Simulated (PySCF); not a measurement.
Au(NCMe)Me, C3H6AuN (singlet state).
Bonds: Au1–N2, Au1–C8, N2–C3, C3–C4. Hydrogens: H5, H6, H7 on C4; H9, H10, H11 on C8.

Level of theory: PySCF 2.14.0, PBE0-D3(BJ)/def2-SVP geometry optimisation, gas phase, def2 core potentials past Kr.

Q: How far are the bound atoms from Au1?

A: 2 atoms: C8 2.022 Å, N2 2.073 Å. The nearest atom not counted as bound is H10, at 2.62 Å (others tie with it).

Q: What is the shape at Au1?

A: Linear: angle 179.8°.

Q: What are the other bond lengths?

A: N2–C3 1.153 Å; C3–C4 1.448 Å; C4–H5, C4–H6, C4–H7 1.099 Å; C8–H9, C8–H10, C8–H11 1.102 Å.

Q: Give some angles away from the centre.

A: Au1–N2–C3 178.9°, N2–C3–C4 179.9°.

Charge 0, singlet. Stationary, but not proved a minimum.

The run took 37 s wall on one thread of an Arm Neoverse V2, no GPU, shared host with 96 logical CPUs at a one-minute load of 37, and the process peaked at 0.49 GiB of memory. That covers the optimisation of the geometry.
